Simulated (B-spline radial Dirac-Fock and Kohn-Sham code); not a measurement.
These are calculated numbers from an atomic code on a B-spline grid; the model is relaxed Dirac-Fock hole states (ΔSCF) with Breit and QED corrections and a finite nucleus. No correlation.

**Question.** Identify the element and charge state from the binding energies below (tabulated ground configuration; the least bound level is included).

| level | binding energy (eV) |
| --- | --- |
| K | 182933.2 |
| M1 | 11130.9 |
| M3 | 8281.0 |
| M5 | 7110.1 |
| N2 | 3783.1 |
| O1 | 1829.6 |
| O4,5 | 1305.8 |

**Answer.** Ds³⁷⁺: Z = 110 with 73 electrons, [Xe] 4f14 5d5. The hydrogen-like estimate √(E/Ry) = 116.0 for the K level lies 6.0 above Z (screening lowers it, relativity raises it); the outermost level, at 1305.8 eV, fixes the charge.
